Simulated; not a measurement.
A set of 12 reactions (group exchange), with CCSD(T)/CBS values in kJ/mol:

```tsv
reaction	ΔE
`[F][SnH2][SH]` + `CF` → `F[CH2][SnH2][SH]` + H–F	90.6
`[NH2][Zn][AlH][Cl]` + `FCCCl` → `Cl[CH2][AlH][Cl]` + `[NH2][Zn][CH2]F`	42.0
`BC(=C)CI` + SiH₄ → `BC(=C)C[SiH3]` + HI	-29.4
`O=CC[SiH3]` + `C[SiH2][SiH](F)Cl` → `F[SiH](Cl)[SiH2][SiH3]` + `CCC=O`	30.1
`CCCC(C)C(C)C` + `CCCCCCCCCCC` → `CCCCCCCCCCCC` + `CCCCC(C)C`	2.8
`BOC[SiH2]Cl` + `N=C(N)O` → `N=C(N)[SiH2]Cl` + `BOCO`	25.7
`[CH3][AlH][SiH2]F` + `BBC` → `BBCC` + `F[SiH2][AlH2]`	54.0
`CC(C)(C)C[Si](C)(F)F` + `CCC` → `CC(C)CC(C)(C)C` + `C[SiH](F)F`	47.3
`N[SiH]([SiH3])Cl` + `CC(N)=S` → `NC([SiH3])=S` + `C[SiH](N)Cl`	-32.0
`CN[SiH](F)OC` + CH₄ → `CN[SiH](C)F` + CH₃OH	114.8
`NC[SiH2]S[SiH3]` + `NC=O` → `NC[SiH2]N` + `O=CS[SiH3]`	47.3
`S=C[SiH2][SnH3]` + `BC` → `B[CH2][SnH3]` + `[SiH3]C=S`	15.6
```

Calculated with an electronic-structure code (gas phase, PBE0-D4/def2-TZVP geometries, no zero-point term in ΔE). CCSD(T)/CBS is the MP2 limit (def2-TZVPP, def2-QZVPP) plus CCSD(T) − MP2 in def2-TZVPP, frozen cores. This one scheme is used for every species. DFT in def2-TZVPP. def2 core potentials past Kr. For I, Sn outer-core shells are correlated without core-valence functions, which leaves a few kJ/mol of doubt a bond. Scalar relativity is left out up to krypton. Each species was taken in one conformer, which may not be the lowest. Close contacts that the SMILES don't draw, and that count in the energies: Al···Cl 2.46 Å in `Cl[CH2][AlH][Cl]`.

**Question.** Give the mean, mean absolute and largest difference (level minus CCSD(T)/CBS, kJ/mol) for: PBE-D4, r2SCAN-D4, PBE0-D4, ωB97X-V, ωB97M-V, B2PLYP, PBE, PBE0, MP2/def2-TZVPP, CCSD(T)/def2-TZVPP, SCS-MP2/def2-QZVPP, HF/CBS(def2), MP2/CBS(def2), CCSD/CBS(def2). (Estimate.)

**Answer.** The calculation gave: 
| level | mean | mean absolute | largest |
| --- | --- | --- | --- |
| PBE-D4 | 1.4 | 6.1 | 12.5 |
| r2SCAN-D4 | 3.0 | 5.6 | 10.2 |
| PBE0-D4 | 2.5 | 6.9 | 15.3 |
| ωB97X-V | 2.2 | 4.5 | 10.1 |
| ωB97M-V | 1.1 | 3.9 | -9.3 |
| B2PLYP | 2.3 | 2.8 | 11.4 |
| PBE | 2.0 | 6.6 | 11.9 |
| PBE0 | 3.1 | 7.1 | 12.4 |
| MP2/def2-TZVPP | -0.9 | 3.4 | 6.7 |
| CCSD(T)/def2-TZVPP | -0.8 | 1.4 | -3.1 |
| SCS-MP2/def2-QZVPP | 0.4 | 3.0 | 6.4 |
| HF/CBS(def2) | 8.4 | 10.3 | 31.9 |
| MP2/CBS(def2) | -0.1 | 3.4 | 7.4 |
| CCSD/CBS(def2) | 1.1 | 1.6 | 4.1 |

The largest T1 diagnostic in the set is 0.018, for `NC([SiH3])=S` (customary mark 0.02).

CCSD(T)/CBS is a level of theory with its own doubt, and the functionals carry their triple-zeta basis error, so these figures describe this set and don't rank the functionals.

Wall-clock times of runs on species here (2 to 38 atoms): PBE-D4/def2-TZVPP single point (48 runs), 0.2 to 25 s each on 2 to 11 threads, plus one NVIDIA H100 GPU for 8 of the runs; CCSD(T)/def2-QZVPP single point (9 runs), 0.75 to 87 s each on 2 threads, plus one NVIDIA H100 GPU for 3 of the runs; MP2/def2-QZVPP single point (36 runs), 4.8 to 46 s each on 2 to 11 threads, plus one NVIDIA H100 GPU for 8 of the runs; PBE0-D4/def2-TZVP vibrational analysis (33 runs), 1.2 s to 3.5 min each on 2 to 4 threads, plus one NVIDIA H100 GPU for 2 of the runs. They ran on various AMD EPYC, Arm Neoverse and Intel Xeon processors (where recorded). Some hosts and some GPUs were shared, and the program was a development build.
